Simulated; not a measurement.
The structure below was handed to an optimiser as a first guess. B2Br4, start arrangement: three ligands on one centre, atom B1.

```xyz
6

B     -0.2958     0.0000    -0.3811
B     -0.2958     0.0000     1.2989
Br     1.6212     0.0000    -1.0789
Br    -1.2543     1.6601    -1.0789
Br    -1.2543    -1.6601    -1.0789
Br     1.4790     0.0000     2.3189
```
Charge 0, spin multiplicity 1.

The numbers are results of PBE0-D3(BJ)/def2-TZVP, restricted, not measurements.

After 13 energy evaluations the energy has fallen by 79.6 kcal/mol and the atoms rearrange to a network that is three-dimensional, 5 bonds (2 B with 3 neighbours, 4 Br with 1 neighbour), SMILES BrB(Br)B(Br)Br. Against the start: No longer counted as bonds: B1–Br3 (2.04 → 3.09 Å). Newly counted as bonds: B2–Br3 (3.05 → 1.90 Å). The end point (D2d): very flat minimum (lowest mode 19 cm⁻¹; its symmetry is not resolved).

Final geometry:
Bonds (Å): B1–B2 1.670, B1–Br4 1.899, B1–Br5 1.899, B2–Br3 1.899, B2–Br6 1.899; angles (°): B2–B1–Br4 119.7, B2–B1–Br5 119.7, Br4–B1–Br5 120.6, B1–B2–Br3 119.7, B1–B2–Br6 119.7, Br3–B2–Br6 120.6.

Bonds are judged by distance (1.2 times the sum of covalent radii, 1.32 for bridging hydrogen, 1.5 where pieces are held stiffly; atoms across a flat four-ring of two O, N, S or halogen bridges, and doubly bridged s-block atoms, are not joined).

The first relaxation and Hessian took about 11 core-minutes (a rough figure).
